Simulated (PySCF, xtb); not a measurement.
Si(H)(Cl)2(OMe) (CH4Cl2OSi), SMILES CO[SiH](Cl)Cl. One conformer was computed; it need not be the lowest.

Harmonic wavenumbers (cm⁻¹) from xtb 6.7.1 with GFN2-xTB at its own minimum, in rising order: 79, 100, 129, 140, 241, 286, 464, 558, 657, 688, 775, 1128, 1132, 1161, 1412, 1472, 1475, 2312, 2970, 2977, 3006.

Task: What does PBE-D3(BJ)/def2-SVP in PySCF give at its own minimum? (An estimate is asked for; the answer gives what the named calculation found.)

Result: 49, 97, 133, 165, 268, 302, 503, 592, 744, 792, 819, 1118, 1134, 1169, 1419, 1423, 1426, 2218, 2938, 3018, 3061. Paired by order, the mean absolute difference is 36 cm⁻¹ and the zero-point energies are 33.1 and 33.4 kcal/mol.
